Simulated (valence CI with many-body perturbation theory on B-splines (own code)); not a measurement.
**Level structure of At⁶¹⁺**

Level of theory: relativistic CI+MBPT: six valence electrons over a frozen Dirac-Fock core [Ar], radial functions for each j: 7 s, 7 p, 8 d, 6 f, 4 g, 1 h, with the one-electron correlation potential Σ1, the two-electron term Σ2, the three-electron term Σ3, Breit, model QED; selected CI, second order for the rest, scaled by the run's own slope (own B-spline code, finite nucleus).

No measured spectrum was set against this ion. As an estimate, large intervals hold to a few tenths of a per cent, small ones and those within an open d or f shell to about a per cent. Core correlation moves these levels by up to 19000 cm⁻¹, and in measured spectra 5 to 20 % of such shifts remained as error; rates that hang on mixing are uncertain with them. Among the levels kept, up to 1100 cm⁻¹ of a level comes from second order outside the variational space, and about a tenth of that is noise between levels of different J, which matters for small intervals. The list stops below the first excitations out of the core. Only levels of the ground parity were solved; by the run's estimate the other parity begins above the list, which can be wrong where configurations are misplaced.

Levels 1 to 27 of 27, with energies above the lowest level, (3d3/2^4 3d5/2^2) J=4. "Leading %" is the weight of the configuration and term that name the level; weights of strongly mixed levels are sums over their largest components and can fall short, and the name can then belong to a minority configuration. In the jj column 3d3/2^4 stands for four electrons in 3d with j = 3/2. Lifetimes count E1, E2, E3, M1 and M2 decay at the calculated energies, and are blank where another channel may lead or the interval is too uncertain; long ones can be off by a factor of two.

```csv
No.,Configuration,Term,J,E (cm⁻¹),Leading %,Lifetime,Leading jj,g
1,3d6,3F,4,0,42,,3d3/2^4 3d5/2^2 (99 %),1.214
2,3d6,3P,2,79585,37,25.8 s,3d3/2^4 3d5/2^2 (99 %),1.232
3,3d6,3P,0,270530,57,85.8 ms,3d3/2^4 3d5/2^2 (97 %),
4,3d6,5D,3,1030300,56,36.6 ns,3d3/2^3 3d5/2^3 (99 %),1.310
5,3d6,5D,4,1034300,46,42.3 ns,3d3/2^3 3d5/2^3 (99 %),1.178
6,3d6,5D,1,1080100,42,32.0 ns,3d3/2^3 3d5/2^3 (99 %),1.226
7,3d6,3H,6,1103500,64,1.70 ms,3d3/2^3 3d5/2^3 (100 %),1.091
8,3d6,3G,5,1107000,62,197 ns,3d3/2^3 3d5/2^3 (100 %),1.122
9,3d6,3F,2,1180900,46,66.7 ns,3d3/2^3 3d5/2^3 (99 %),0.994
10,3d6,3D,3,1194900,34,114 ns,3d3/2^3 3d5/2^3 (99 %),1.063
11,3d6,3P,0,1277900,58,,3d3/2^3 3d5/2^3 (96 %),
12,3d6,1G,4,1331500,48,3.38 μs,3d3/2^3 3d5/2^3 (99 %),1.045
13,3d6,3P,1,1344500,72,86.0 ns,3d3/2^3 3d5/2^3 (99 %),1.256
14,3d6,3D,2,1348300,26,483 ns,3d3/2^3 3d5/2^3 (97 %),1.110
15,3d6,3F,3,1352100,58,166 ns,3d3/2^3 3d5/2^3 (100 %),1.051
16,3d6,5D,2,2108900,66,18.1 ns,3d3/2^2 3d5/2^4 (99 %),1.416
17,3d6,5D,0,2135400,66,16.3 ns,3d3/2^2 3d5/2^4 (99 %),
18,3d6,3H,4,2158700,42,23.5 ns,3d3/2^2 3d5/2^4 (100 %),1.097
19,3d6,5D,3,2189700,36,24.6 ns,3d3/2^2 3d5/2^4 (98 %),1.197
20,3d6,3H,5,2197700,62,39.4 ns,3d3/2^2 3d5/2^4 (100 %),1.080
21,3d6,1I,6,2223900,64,70.0 ns,3d3/2^2 3d5/2^4 (100 %),1.044
22,3d6,3F,3,2269900,42,35.5 ns,3d3/2^2 3d5/2^4 (99 %),0.977
23,3d6,3D,1,2286200,51,29.1 ns,3d3/2^2 3d5/2^4 (98 %),0.972
24,3d6,1G,4,2300800,49,49.9 ns,3d3/2^2 3d5/2^4 (99 %),1.032
25,3d6,3F,2,2319400,35,43.1 ns,3d3/2^2 3d5/2^4 (99 %),1.042
26,3d6,3F,2,2436500,64,27.7 ns,3d3/2^2 3d5/2^4 (99 %),0.891
27,3d6,3F,4,2482200,62,45.3 ns,3d3/2^2 3d5/2^4 (99 %),1.149
```

The ionisation energy to 3d5 2D_5/2 of the next ion comes out as 6604.4 eV (NIST: 6604 ± 12 eV (theoretical)). All 27 levels together are meant to be complete up to 2508500 cm⁻¹.

The run behind this took 4.8 min of wall time on one thread of Intel Xeon at 2.3 GHz. The host was shared, so the time is rough.
